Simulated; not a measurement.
Species: Te3+. Configuration: [Kr] 4d10 5s1 5p1 6p1 (not the ground configuration). Calculated with a radial shooting solver on a logarithmic mesh with Libxc functionals: scalar-relativistic Kohn-Sham, AM05, spin-polarised, spherical densities, point nucleus; open shells are filled with parallel spins first (spin-orbit coupling, left out, can overturn this in heavy ions).

Unscreened Slater integrals over Kohn-Sham orbitals (eV). They are taken over the spin-up orbitals.

integral     value
F0(6p,6p)   5.4780
F2(6p,6p)   3.0313
F0(6p,5p)   6.6988
F2(6p,5p)   2.1350
G0(6p,5p)  0.43442
G2(6p,5p)  0.61787
F0(6p,5s)   6.8360
G1(6p,5s)  0.73215
F0(6p,4d)   7.2894
F2(6p,4d)   1.0864
G1(6p,4d)  0.28291
G3(6p,4d)  0.28571
F0(5p,5p)   11.466
F2(5p,5p)   6.2614
F0(5p,5s)   12.179
G1(5p,5s)   8.2001
F0(5p,4d)   14.153
F2(5p,4d)   4.2607
G1(5p,4d)   1.4249
G3(5p,4d)   1.3262
F0(5s,5s)   13.101
F0(5s,4d)   15.834
G2(5s,4d)   2.1475
F0(4d,4d)   25.508
F2(4d,4d)   12.888
F4(4d,4d)   8.5340

Derived for the open shells (J is the average intra-shell exchange parameter used in DFT+U). 5p: J = F2/5 = 1.252 eV. 6p: J = F2/5 = 0.6063 eV.

Cost: the calculation behind this took 0.34 s of wall time on one thread (processor not recorded).
